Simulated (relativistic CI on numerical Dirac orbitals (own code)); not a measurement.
Method of calculation: Dirac-Coulomb-Breit CI, separate exchange-only KLI orbitals for each configuration, QED by a radiative potential, valence Slater integrals scaled by 0.85, P86 correlation energy added to each configuration (own radial code, finite nucleus).

CI space (outside the closed core [Rn] 5f14): 6d10.7s2, 6d10.7s.7p, 6d10.7s.7d, 6d9.7s2.7p, 6d9.7s2.8s, 6d10.7s.8s, 6d10.7s.8p, 6d9.7s2.8p, 6d9.7s2.9s, 6d9.7s2.7d, 6d9.7s2.6f, 6d9.7s2.9p, 6d9.7s2.8d, 6d9.7s2.10s, 6d10.7s.9s, 6d9.7s2.5g, 6d9.7s2.7f, 6d9.7s2.10p, 6d9.7s2.9d, 6d9.7s2.10d, 6d10.7s.6f, 6d10.7s.9p, 6d10.7s.8d, 6d10.7s.10s, 6d10.7s.5g, 6d10.7s.7f, 6d10.7s.10p, 6d10.7s.9d, 6d10.7s.10d, 6d10.7p2, 6d9.7p3, 6d9.7p2.8s, 6d10.7d2, 6d9.7p.7d2, 6d9.7d2.8s. Double excitations out of closed p, d and f shells are left out; levels of such configurations are missing from the list, as are those of other unlisted configurations, and high levels can miss mixing partners. These lack a partner that the ground configuration has and come out too high: 6d9.7s2.8p, 6d9.7s2.9s, 6d9.7s2.7d, 6d9.7s2.6f, 6d9.7s2.9p.

For a near-neutral ion this model can misplace configurations by up to about 10,000 cm⁻¹ (more where the count of f electrons changes) and terms by 10 to 25 % of their spread. Rates follow the energies as ν³ (E1, M1) or ν⁵ (E2), so they and the lifetimes can be off by large factors. The fine structure of a lone outer electron comes out too small, for d and f at times inverted, and misplaced configurations move strength between like terms.

Outline of the computed level scheme of Cn I. Lowest level of each configuration: 6d10.7s2 1S_0 at 0.0000 eV; 6d9.7s2.7p 3P°_2 at 4.1634 eV; 6d10.7s.7p 3P°_0 at 5.4625 eV; 6d9.7s2.8s 3D_3 at 8.6043 eV; 6d10.7s.8s 3S_1 at 9.7021 eV; 6d9.7s2.8p 3F°_3 at 9.7469 eV; 6d9.7s2.7d 3S_1 at 10.1478 eV; 6d9.7s2.9s 3D_3 at 10.4688 eV; 6d10.7s.8p 3P°_0 at 10.7685 eV.

Some strong electric-dipole decays among the lowest 41 levels: 6d10.7s.7p 1P°_1 → 6d10.7s2 1S_0 (2.2e+09 s⁻¹); 6d9.7s2.8p 1P°_1 → 6d10.7s2 1S_0 (9.0e+08 s⁻¹); 6d9.7s2.7d 3G_5 → 6d9.7s2.7p 3F°_4 (1.7e+08 s⁻¹); 6d9.7s2.7d 1G_4 → 6d9.7s2.7p 3F°_3 (1.5e+08 s⁻¹); 6d9.7s2.7d 3S_1 → 6d9.7s2.7p 3P°_2 (1.4e+08 s⁻¹); 6d9.7s2.7d 3F_4 → 6d9.7s2.7p 3D°_3 (1.0e+08 s⁻¹); 6d9.7s2.7d 3P_2 → 6d9.7s2.7p 3P°_2 (9.8e+07 s⁻¹); 6d9.7s2.8s 1D_2 → 6d9.7s2.7p 3F°_3 (7.4e+07 s⁻¹).

Rates of lines that live on the mixing of spin multiplicities can be off by large factors.

LS names give the leading component of a level, which can be under half, so a name can repeat, a term be missing and a line seem to break the LS rules.

The run behind this needed 8 s (wall time) on one thread of Arm Neoverse V1. The host was shared with other jobs.
